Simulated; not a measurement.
CCl3, charge +1, singlet, at a GFN2-xTB geometry (a state made from the parent by changing its charge). Base run: the program with MP2/6-311G**.

The input:
Input:
```yaml
crystal:
  periodic: [false, false, false]
  atoms:
    - {symbol: Cl, position_ang: [-1.08106868, -1.25957903, 0.05118236]}
    - {symbol: C, position_ang: [0.00050238, 0.00065209, 0.02519789]}
    - {symbol: Cl, position_ang: [1.63183799, -0.30694257, -0.02755882]}
    - {symbol: Cl, position_ang: [-0.55094662, 1.56629146, -0.03251692]}
basis:
  gaussian:
    orbitals: 6-311G__.json
total_charge: 1
magnetization: {spin_polarized: false}
correlation: {method: mp2}
```
The basis file holds 6-311G** in the JSON format of the Basis Set Exchange.

Each row names what was changed in the base input (with any setting that the change needs).

```json
[
 {"change": "base", "basis functions": "99", "E (Eh)": "-1416.58458", "MP2 correlation (Eh)": "-0.55676"},
 {"change": "basis = STO-3G", "basis functions": "32", "E (Eh)": "-1400.87973", "MP2 correlation (Eh)": "-0.11634"},
 {"change": "basis = 3-21G", "basis functions": "(withheld)", "E (Eh)": "(withheld)", "MP2 correlation (Eh)": "(withheld)"},
 {"change": "basis = def2-SVP", "basis functions": "68", "E (Eh)": "-1416.06788", "MP2 correlation (Eh)": "-0.53805"},
 {"change": "basis = def2-SV(P)", "basis functions": "68", "E (Eh)": "-1416.06788", "MP2 correlation (Eh)": "-0.53805"},
 {"change": "basis = 6-31G**", "basis functions": "(withheld)", "E (Eh)": "(withheld)", "MP2 correlation (Eh)": "(withheld)"},
 {"change": "basis = aug-cc-pVDZ", "basis functions": "104", "E (Eh)": "-1416.59274", "MP2 correlation (Eh)": "-0.56835"},
 {"change": "basis = 6-311+G(2d,p)", "basis functions": "132", "E (Eh)": "-1416.64828", "MP2 correlation (Eh)": "-0.60238"},
 {"change": "basis = def2-TZVP", "basis functions": "142", "E (Eh)": "-1416.76290", "MP2 correlation (Eh)": "-0.70143"},
 {"change": "basis = cc-pV(T+d)Z", "basis functions": "(withheld)", "E (Eh)": "(withheld)", "MP2 correlation (Eh)": "(withheld)"},
 {"change": "basis = def2-TZVPD", "basis functions": "175", "E (Eh)": "-1416.76824", "MP2 correlation (Eh)": "-0.70541"},
 {"change": "basis = aug-cc-pVTZ", "basis functions": "(withheld)", "E (Eh)": "(withheld)", "MP2 correlation (Eh)": "(withheld)"},
 {"change": "basis = cc-pVQZ", "basis functions": "232", "E (Eh)": "-1416.87117", "MP2 correlation (Eh)": "-0.77400"}
]
```

Problem. Some entries are withheld; supply them.

Solution. 
- basis = 3-21G, basis functions: 48
- basis = 3-21G, E (Eh): -1409.35545
- basis = 3-21G, MP2 correlation (Eh): -0.24816
- basis = 6-31G**, basis functions: 72
- basis = 6-31G**, E (Eh): -1416.46857
- basis = 6-31G**, MP2 correlation (Eh): -0.52369
- basis = cc-pV(T+d)Z, basis functions: 147
- basis = cc-pV(T+d)Z, E (Eh): -1416.79799
- basis = cc-pV(T+d)Z, MP2 correlation (Eh): -0.71168
- basis = aug-cc-pVTZ, basis functions: 196
- basis = aug-cc-pVTZ, E (Eh): -1416.80760
- basis = aug-cc-pVTZ, MP2 correlation (Eh): -0.72471

Totals compare only among sets that treat the same electrons; sets with core potentials leave the core out.
